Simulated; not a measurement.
`C[O][Sn][F]` + CH₃SH → `C[S][Sn][F]` + CH₃OH  (ligand exchange at the Sn–O bond)

Program: an electronic-structure code. Geometries: PBE0-D4/def2-TZVP. ΔE: electronic, gas phase. CCSD(T)/CBS adds triple-zeta CCSD(T) − MP2 to the extrapolated MP2 energy (def2 sets, frozen cores). This one scheme is used for every species. Elements past krypton have def2 core potentials. For Sn outer-core shells are correlated without core-valence functions, which leaves a few kJ/mol of doubt a bond. One conformer a species, not always the lowest.

`C[O][Sn][F]`:

Z-matrix (Å, degrees):
```
C
O 1 1.408
H 1 1.095 2 112.6
H 1 1.095 2 109.6 3 120.9
H 1 1.095 2 109.5 3 -120.9
Sn 2 1.958 1 128.3 3 -0.9
F 6 1.952 2 96.2 1 0.0
```

CH₃SH:

```xyz
6

C    -0.367   -0.188   -0.267
S     1.349   -0.017    0.268
H    -1.009   -0.518    0.548
H    -0.368   -0.955   -1.042
H    -0.747    0.739   -0.696
H     1.142    0.938    1.188
```

`C[S][Sn][F]`:

Z-matrix (Å, degrees):
```
C
S 1 1.816
H 1 1.089 2 111.0
H 1 1.089 2 108.4 3 120.7
H 1 1.089 2 108.4 3 -120.7
Sn 2 2.412 1 105.0 3 -0.2
F 6 1.956 2 95.9 1 0.0
```

CH₃OH:

```xyz
6

C     0.180    0.131   -0.278
O    -0.712   -0.720    0.404
H     0.179   -0.175   -1.324
H     1.207    0.049    0.100
H    -0.127    1.184   -0.231
H    -0.726   -0.469    1.329
```

| species | CCSD(T)/CBS(def2) energy (Eh) |
| --- | --- |
| `C[O][Sn][F]` | -428.91146 |
| CH₃SH | -438.22835 |
| `C[S][Sn][F]` | -751.53065 |
| CH₃OH | -115.61712 |

Q: Work out ΔE.

A: ΔE = (-751.53065) + (-115.61712) − (-428.91146) − (-438.22835) = -0.00796 Eh = -0.22 eV.

Largest T1 diagnostic among the species: 0.017.

Leaving LDA and LC-ωPBE aside and taking each functional with its dispersion term where it has one, the values, not all of them listed here, spread over 0.17 eV, from HSE06-D4 to CAM-B3LYP-D4. From r2SCAN to r2SCAN0 (25 % exact exchange), in def2-TZVPP and without D4, ΔE moves by −0.04 eV.

Wall times of runs on species here (6 to 7 atoms): LC-wPBE/def2-TZVPP single point (2 runs), 0.4 to 2.6 s each on 2 to 4 threads; CAM-B3LYP-D4/def2-TZVPP single point (4 runs), 0.45 to 4.5 s each on 2 to 4 threads; CCSD(T)/def2-TZVPP single point (4 runs), 1.4 s to 2.5 min each on 2 to 4 threads, plus one NVIDIA H100 GPU for one of the runs; PBE0-D4/def2-TZVP vibrational analysis (4 runs), 7.5 s to 2.3 min each on 2 to 4 threads. They ran on AMD EPYC 7R13 or Intel Xeon 6975P-C (where recorded). Some hosts and some GPUs were shared with other jobs. The program was a development build.
